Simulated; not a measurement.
Calculated with an electronic-structure code (gas phase, PBE0-D4/def2-TZVP geometries, no zero-point term in ΔE). CBS: MP2 limit from def2 TZ/QZ plus the TZ coupled-cluster correction, frozen cores. This one scheme is used for every species, atoms too. For atomizations the MP2-based limit and the directly extrapolated one differ by several kJ/mol either way, and by 10 to 25 for some Ge, Se and Sn compounds, so smaller differences from it don't rank the levels. DFT in def2-TZVPP. No spin–orbit coupling; open shells (•) take unrestricted orbitals. Spin–orbit coupling would lower the free atoms: a little for B, C, O. Each species was taken in one conformer, which may not be the lowest.

`CC1=CC(C)=[O+][B-](O)(O)O1` → B• + 5 C• + 9 H• + 4 O•  (atomization)

```
        level  ΔE (eV)
         BLYP    87.62
HF/def2-TZVPP    63.82
```

Question: What does CCSD(T)/CBS give? (An estimate is asked.)

Answer: the program gave: +88.25 eV. The listed levels differ from it by -0.63, -24.43 eV.

Largest T1 diagnostic among the species: 0.016.

The D4 term adds +0.77 eV with B3LYP and +0.41 eV with PBE0; it sums over pairs of atoms, weighted by their polarisabilities, and B3LYP, whose exchange is more repulsive, gets the larger term. In def2-TZVPP, CCSD(T) changes the Hartree–Fock value by +22.25 eV (the triples alone add +1.60 eV) and MP2 changes it by +24.76 eV; breaking electron pairs costs correlation energy, which Hartree–Fock lacks. From BLYP to BHLYP (50 % exact exchange), in def2-TZVPP and without D4, ΔE moves by −3.02 eV: exact exchange takes away binding that semilocal exchange gives to molecules.

B3LYP here is the variant with VWN-RPA as its local correlation; programs differ in this.

Wall-clock times of runs on species here (19 atoms): PBE0-D4/def2-TZVPP single point, 11 s; CCSD(T)/def2-TZVPP single point, 55 s; PBE0-D4/def2-TZVP relaxation, 55 s. They ran on one NVIDIA H100 GPU, with 5 threads of AMD EPYC 7R13. The hosts and some GPUs were shared, and the program was a development build.
